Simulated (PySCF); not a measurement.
**Core-level binding energies of B(SeMe2)F3**

Compound: B(SeMe2)F3, C₂H₆BF₃Se.
Bonds: B1–Se2, B1–F11, B1–F12, B1–F13, Se2–C3, Se2–C4. Hydrogens: H5, H6, H7 on C3; H8, H9, H10 on C4.

Computed with PySCF, delta-SCF UKS SCAN, pcX-2 on the ionised atom, pcseg-1 elsewhere, spin-free X2C. Vertical ΔSCF values, vacuum level as zero.

Question: List the computed XPS lines with their assignment.

Answer: 
| atom(s) | bonded to | level | binding energy (eV) | count |
| --- | --- | --- | --- | --- |
| B1 | 3 F and Se | B 1s | 199.44 | 1 |
| C3/C4 | Se and 3 H | C 1s | 291.69 | 2 |
| F11/F12/F13 | B | F 1s | 692.37 | 3 |

Question: Express the binding energy of C 1s of C3/C4 in atomic units and per mole.

Answer: 291.69 eV = 10.7194 Eh = 28144 kJ/mol.

Topologically equivalent atoms share the value of their first member; where this conformer doesn't relate them by symmetry, their own values could differ. No level of selenium is listed. Geometry: PBE0-D3(BJ)/def2-SVP; no solvent, vibrations or thermal averaging.

The PySCF run behind this (13 atoms in its input) needed 28 s of wall time on one thread of Arm Neoverse V1, with a peak memory of 0.61 GiB. The host was shared, so the time is rough.
